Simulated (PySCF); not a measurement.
C4H5, doublet, geometry from GFN2-xTB; CCSD/STO-3G (PySCF).

A correct input:

The PySCF input:
```python
from pyscf import gto, scf, cc

mol = gto.Mole()
mol.atom = '''
C 
C  1 2.276299
C  1 1.487065 2 40.060417
C  3 1.446341 1 62.662572 2 52.064177
H  1 1.086776 3 120.419793 4 107.117262
H  1 1.081093 5 114.148271 3 -148.010594
H  2 1.086776 3 120.419792 4 -107.117262
H  2 1.081093 7 114.148270 3 148.010593
H  4 1.065763 3 143.698873 1 120.504319
'''
mol.basis = 'sto-3g'
mol.spin = 1
mol.verbose = 4
mol.build()

mf = scf.UHF(mol)
mf.kernel()

mycc = cc.CCSD(mf)
mycc.kernel()
print('E(CCSD) = %.10f' % mycc.e_tot)
mf.analyze()
```

It converges to -152.59873 Eh.

Edit:
```diff
 mol.spin = 1
+mol.max_memory = 4
 mol.build()
```

Q: Predict the outcome of the edited job.

A: max_memory was typed in GB, but PySCF reads MB. The program accepts it and gives the same energy as the correct input, -152.59873 Eh, so here the slip does no harm.

Edit:
```diff
 mf = scf.UHF(mol)
-mf.kernel()
+mf.kernel
+print('E =', mf.e_tot)
 print('E(CCSD) = %.10f' % mycc.e_tot)
-mf.analyze()
```

Q: What happens when this is run?

A: mf.kernel was named but not called. The script prints E = 0, as no SCF has run by then; the correlated step runs the SCF itself and ends at -152.59873 Eh, so the printed SCF energy alone is wrong.

Edit:
```diff
 mol.spin = 1
+mol.charge = 1
 mol.build()
```

Q: What does the program do after this edit?

A: The charge was typed as 1. The program stops before any SCF cycle: `RuntimeError: Electron number 28 and spin 1 are not consistent`.

Edit:
```diff
 mol.basis = 'sto-3g'
-mol.spin = 1
+mol.spin = 2
 mol.build()
```

Q: What does the program do after this edit?

A: spin was given the multiplicity 2S+1, but PySCF reads 2S. The program stops before any SCF cycle: `RuntimeError: Electron number 29 and spin 2 are not consistent`.
